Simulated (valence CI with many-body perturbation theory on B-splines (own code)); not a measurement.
**E1 transitions of Ds97+**

Calculated by relativistic CI+MBPT: three valence electrons over a frozen Dirac-Fock core [Ne], a basis of 11 s, 11 p, 9 d, 7 f, 5 g, 2 h, 1 i functions for each j, with the one-electron correlation potential Σ1 (screened to all orders), the two-electron term Σ2, the three-electron term Σ3, Breit, model QED; selected single and double excitations, second order for the rest (own B-spline code, finite nucleus).

The last digits are not significant, and no measured levels were compared; by estimate large intervals hold to a few tenths of a per cent, small ones and those within an open d or f shell to about a per cent.

Lines 51 to 100 of 243 in falling wavelength, among levels below 534.42 Ry, chosen from the strongest by gf and those to the six lowest levels. Wavelengths and rates use the calculated energies. Electric multipoles are in the length gauge, E1 and E2 with the static RPA response of the core. Weak lines are less certain than strong ones. Lines between different terms over intervals too small for the method are left out, as are lines whose strength nearly cancels. The highest levels of a list are the least certain.

Levels are named by their leading jj configuration (3d3/2^4 stands for four electrons in 3d with j = 3/2), which in mixed levels can hold well under half, so a name can repeat and another be missing. Letters in brackets count levels of one name in rising energy.

| λ vac (nm) | Upper | Lower | A (s⁻¹) | S (a.u.) |
| --- | --- | --- | --- | --- |
| 1.469 | (3s 3d3/2 3d5/2) J=7/2 [b] | (3s 3p3/2 3d3/2) J=5/2 [c] | 2.34e+12 | 2.92e-02 |
| 1.468 | (3s 3d3/2 3d5/2) J=5/2 [b] | (3s 3p3/2 3d3/2) J=5/2 [c] | 8.94e+11 | 8.37e-03 |
| 1.454 | (3s 3p1/2 3d5/2) J=3/2 | (3s 3p1/2 3p3/2) J=1/2 | 2.01e+12 | 1.22e-02 |
| 1.452 | (3s 3p1/2 3d5/2) J=5/2 [a] | (3s 3p1/2 3p3/2) J=5/2 | 7.73e+10 | 7.00e-04 |
| 1.447 | (3s 3d3/2 3d5/2) J=1/2 | (3s 3p3/2 3d3/2) J=1/2 [b] | 2.29e+12 | 6.84e-03 |
| 1.446 | (3p1/2 3p3/2 3d5/2) J=3/2 [a] | (3p1/2 3p3/2^2) J=3/2 | 1.15e+12 | 6.85e-03 |
| 1.439 | (3s 3d3/2 3d5/2) J=5/2 [b] | (3s 3p3/2 3d3/2) J=3/2 [b] | 1.40e+12 | 1.23e-02 |
| 1.436 | (3p1/2 3p3/2 3d5/2) J=5/2 [b] | (3s 3p3/2 3d3/2) J=3/2 [a] | 4.34e+11 | 3.81e-03 |
| 1.433 | (3p1/2 3p3/2 3d5/2) J=1/2 | (3p1/2 3p3/2^2) J=1/2 | 2.13e+12 | 6.17e-03 |
| 1.433 | (3s 3p3/2 3d5/2) J=1/2 | (3s 3p3/2^2) J=1/2 | 2.85e+12 | 8.27e-03 |
| 1.425 | (3s 3p3/2 3d5/2) J=5/2 [a] | (3s 3p3/2^2) J=5/2 | 2.02e+12 | 1.73e-02 |
| 1.421 | (3s 3d3/2 3d5/2) J=7/2 [a] | (3s 3p3/2 3d3/2) J=5/2 [b] | 3.03e+12 | 3.43e-02 |
| 1.416 | (3s 3p3/2 3d5/2) J=5/2 [b] | (3s 3p3/2^2) J=3/2 | 4.36e+12 | 3.67e-02 |
| 1.416 | (3p1/2 3p3/2 3d5/2) J=3/2 [b] | (3p1/2 3p3/2^2) J=1/2 | 1.77e+12 | 9.92e-03 |
| 1.416 | (3s 3d3/2 3d5/2) J=5/2 [a] | (3s 3p3/2 3d3/2) J=3/2 [a] | 2.32e+12 | 1.95e-02 |
| 1.415 | (3s 3d3/2 3d5/2) J=3/2 [b] | (3s 3p3/2 3d3/2) J=3/2 [b] | 1.20e+12 | 6.69e-03 |
| 1.415 | (3s 3p1/2 3d5/2) J=5/2 [b] | (3s 3p1/2 3p3/2) J=3/2 [b] | 1.54e+12 | 1.29e-02 |
| 1.411 | (3p1/2 3p3/2 3d5/2) J=5/2 [a] | (3s 3p3/2 3d3/2) J=5/2 [a] | 1.36e+12 | 1.13e-02 |
| 1.409 | (3s^2 3d5/2) J=5/2 | (3s^2 3p3/2) J=3/2 | 2.82e+12 | 2.34e-02 |
| 1.408 | (3s 3p1/2 3d5/2) J=3/2 | (3s 3p1/2 3p3/2) J=3/2 [b] | 4.70e+11 | 2.59e-03 |
| 1.407 | (3s 3p1/2 3d5/2) J=7/2 | (3s 3p1/2 3p3/2) J=5/2 | 2.41e+12 | 2.65e-02 |
| 1.405 | (3s 3p3/2 3d5/2) J=7/2 [a] | (3s 3p3/2^2) J=5/2 | 3.28e+12 | 3.60e-02 |
| 1.402 | (3p1/2^2 3d5/2) J=5/2 | (3p1/2^2 3p3/2) J=3/2 | 1.64e+12 | 1.34e-02 |
| 1.402 | (3s 3p3/2 3d5/2) J=3/2 [b] | (3s 3p3/2^2) J=1/2 | 2.20e+12 | 1.20e-02 |
| 1.402 | (3p1/2 3p3/2 3d5/2) J=5/2 [b] | (3p1/2 3p3/2^2) J=3/2 | 3.27e+12 | 2.67e-02 |
| 1.400 | (3s 3p1/2 3d5/2) J=5/2 [a] | (3s 3p1/2 3p3/2) J=3/2 [a] | 2.62e+12 | 2.13e-02 |
| 1.397 | (3s 3d3/2 3d5/2) J=3/2 [a] | (3s 3p3/2 3d3/2) J=3/2 [a] | 5.61e+11 | 3.02e-03 |
| 1.393 | (3p1/2 3p3/2 3d5/2) J=7/2 [b] | (3s 3p3/2 3d3/2) J=5/2 [a] | 2.87e+12 | 3.06e-02 |
| 1.390 | (3s 3d3/2 3d5/2) J=3/2 [a] | (3s 3p3/2 3d3/2) J=1/2 [a] | 1.83e+12 | 9.71e-03 |
| 1.379 | (3s 3p1/2 3d5/2) J=5/2 [b] | (3s 3p1/2 3p3/2) J=5/2 | 4.86e+11 | 3.77e-03 |
| 1.373 | (3s 3p1/2 3d5/2) J=3/2 | (3s 3p1/2 3p3/2) J=5/2 | 5.54e+10 | 2.83e-04 |
| 1.372 | (3s 3d3/2 3d5/2) J=9/2 | (3s 3p3/2 3d3/2) J=7/2 | 2.47e+12 | 3.15e-02 |
| 1.367 | (3s 3d3/2 3d5/2) J=5/2 [b] | (3s 3p3/2 3d3/2) J=5/2 [b] | 3.42e+11 | 2.59e-03 |
| 1.353 | (3s 3d3/2 3d5/2) J=7/2 [b] | (3s 3p3/2 3d3/2) J=7/2 | 4.21e+11 | 4.12e-03 |
| 1.351 | (3s 3p3/2 3d5/2) J=7/2 [b] | (3s 3p3/2^2) J=5/2 | 1.24e+12 | 1.21e-02 |
| 1.332 | (3s 3p1/2 3d5/2) J=5/2 [b] | (3s 3p1/2 3p3/2) J=3/2 [a] | 4.07e+09 | 2.85e-05 |
| 1.326 | (3s 3p1/2 3d5/2) J=3/2 | (3s 3p1/2 3p3/2) J=3/2 [a] | 1.98e+11 | 9.10e-04 |
| 1.242 | (3p1/2^2 3d3/2) J=3/2 | (3s^2 3p3/2) J=3/2 | 2.04e+08 | 7.70e-07 |
| 0.5147 | (3s^2 3p3/2) J=3/2 | (3s 3p1/2^2) J=1/2 | 7.21e+10 | 1.94e-05 |
| 0.4138 | (3p1/2 3p3/2 3d3/2) J=3/2 [a] | (3s 3p1/2 3d3/2) J=1/2 | 6.53e+12 | 9.13e-04 |
| 0.4137 | (3s 3p1/2 3p3/2) J=3/2 [a] | (3s^2 3p1/2) J=1/2 | 1.07e+12 | 1.50e-04 |
| 0.4134 | (3s 3p3/2 3d3/2) J=5/2 [b] | (3s^2 3d3/2) J=3/2 | 1.12e+13 | 2.35e-03 |
| 0.4125 | (3p1/2 3p3/2 3d5/2) J=7/2 [a] | (3s 3p1/2 3d5/2) J=5/2 [b] | 5.95e+12 | 1.65e-03 |
| 0.4124 | (3s 3p3/2 3d5/2) J=5/2 [a] | (3s^2 3d5/2) J=5/2 | 1.98e+13 | 4.10e-03 |
| 0.4112 | (3p1/2 3p3/2^2) J=3/2 | (3s 3p1/2 3p3/2) J=1/2 | 4.82e+13 | 6.62e-03 |
| 0.4111 | (3s 3p3/2^2) J=5/2 | (3s^2 3p3/2) J=3/2 | 3.84e+13 | 7.89e-03 |
| 0.4106 | (3s 3p1/2 3d3/2) J=3/2 [a] | (3s 3p1/2^2) J=1/2 | 1.42e+11 | 1.94e-05 |
| 0.4105 | (3p1/2 3p3/2 3d5/2) J=3/2 [a] | (3s 3p1/2 3d5/2) J=3/2 | 4.06e+13 | 5.54e-03 |
| 0.4103 | (3p1/2 3p3/2 3d3/2) J=5/2 [b] | (3s 3p1/2 3d3/2) J=3/2 [b] | 5.38e+13 | 1.10e-02 |
| 0.4100 | (3p1/2 3p3/2 3d5/2) J=7/2 [a] | (3s 3p1/2 3d5/2) J=7/2 | 9.28e+12 | 2.52e-03 |

Run time: the calculation behind this took 83 s of wall time on one thread of Arm Neoverse V2. The host was shared with other jobs.
